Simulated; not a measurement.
Species: Ds. Configuration: [Rn] 5f14 6d9 7s1 (a chosen configuration; the ground configuration is not known).

All-electron calculation, Dirac Kohn-Sham, BLYP, spin-unpolarised, spherical densities, finite nucleus; open shells fill j = l - 1/2 first; Fermi nuclear charge, rms radius 6.05 fm (estimated from 0.836 A^(1/3) + 0.57 fm). Program: a radial shooting solver on a logarithmic mesh with Libxc functionals.

Energy parts (eV):
total: -1226244.94
kinetic: 1715193.99
electron-nucleus: -3363510.25
Hartree: 440557.08
exchange-correlation: -18485.76

Orbitals (lengths in bohr, moments of r in powers of bohr; r(max) is where P^2 peaks; r(90%) holds 90 % of the orbital's charge):
| orbital | occ. | eigenvalue (eV) | r(90%) | <r> | r(max) | small-component weight |
|---|---|---|---|---|---|---|
| 1s1/2 | 2 | -182203.8 | 0.0193 | 0.01017 | 0.005544 | 1.96e-01 |
| 2s1/2 | 2 | -36681.90 | 0.0673 | 0.04172 | 0.03588 | 4.83e-02 |
| 2p1/2 | 2 | -35725.89 | 0.0569 | 0.03253 | 0.02367 | 4.89e-02 |
| 2p3/2 | 4 | -25939.47 | 0.0743 | 0.04556 | 0.03533 | 3.74e-02 |
| 3s1/2 | 2 | -9768.307 | 0.164 | 0.1103 | 0.1030 | 1.69e-02 |
| 3p1/2 | 2 | -9298.620 | 0.156 | 0.1021 | 0.09383 | 1.70e-02 |
| 3p3/2 | 4 | -6943.160 | 0.188 | 0.1253 | 0.1165 | 1.36e-02 |
| 3d3/2 | 4 | -6201.405 | 0.166 | 0.1069 | 0.08816 | 1.35e-02 |
| 3d5/2 | 6 | -5789.466 | 0.175 | 0.1133 | 0.09374 | 1.28e-02 |
| 4s1/2 | 2 | -2752.541 | 0.340 | 0.2368 | 0.2282 | 6.56e-03 |
| 4p1/2 | 2 | -2523.389 | 0.338 | 0.2324 | 0.2225 | 6.49e-03 |
| 4p3/2 | 4 | -1857.614 | 0.397 | 0.2750 | 0.2640 | 5.17e-03 |
| 4d3/2 | 4 | -1499.091 | 0.394 | 0.2666 | 0.2501 | 4.94e-03 |
| 4d5/2 | 6 | -1389.436 | 0.409 | 0.2781 | 0.2609 | 4.67e-03 |
| 4f5/2 | 6 | -918.2826 | 0.393 | 0.2577 | 0.2138 | 4.31e-03 |
| 4f7/2 | 8 | -886.2795 | 0.400 | 0.2631 | 0.2184 | 4.20e-03 |
| 5s1/2 | 2 | -693.9411 | 0.663 | 0.4706 | 0.4560 | 2.45e-03 |
| 5p1/2 | 2 | -592.5767 | 0.680 | 0.4790 | 0.4607 | 2.35e-03 |
| 5p3/2 | 4 | -404.9953 | 0.799 | 0.5640 | 0.5397 | 1.81e-03 |
| 5d3/2 | 4 | -256.9250 | 0.865 | 0.5996 | 0.5597 | 1.57e-03 |
| 5d5/2 | 6 | -230.0883 | 0.903 | 0.6257 | 0.5824 | 1.46e-03 |
| 6s1/2 | 2 | -116.7919 | 1.38 | 0.9784 | 0.9143 | 6.96e-04 |
| 6p1/2 | 2 | -81.5745 | 1.50 | 1.052 | 0.9642 | 6.02e-04 |
| 5f5/2 | 6 | -57.5269 | 1.13 | 0.7451 | 0.6348 | 1.02e-03 |
| 5f7/2 | 8 | -52.1692 | 1.16 | 0.7638 | 0.6479 | 9.81e-04 |
| 6p3/2 | 4 | -45.0711 | 1.87 | 1.299 | 1.165 | 3.97e-04 |
| 7s1/2 | 1 | -7.9094 | 3.96 | 2.674 | 2.234 | 8.73e-05 |
| 6d3/2 | 4 | -7.0915 | 2.85 | 1.846 | 1.444 | 1.98e-04 |
| 6d5/2 | 5 | -4.6993 | 3.22 | 2.046 | 1.545 | 1.62e-04 |

The highest occupied level is 6d5/2 at -4.699 eV. The density falls to 0.001 e/bohr^3 at r = 4.48 bohr. Summed over all electrons, <r^2> = 80.57 bohr^2, which gives a Langevin (diamagnetic) susceptibility term of -63.8 x 10^-6 cm^3/mol. The electron density at the nucleus is 2.918e+07 e/bohr^3.

The run behind this took 0.28 s on one thread (processor not recorded).
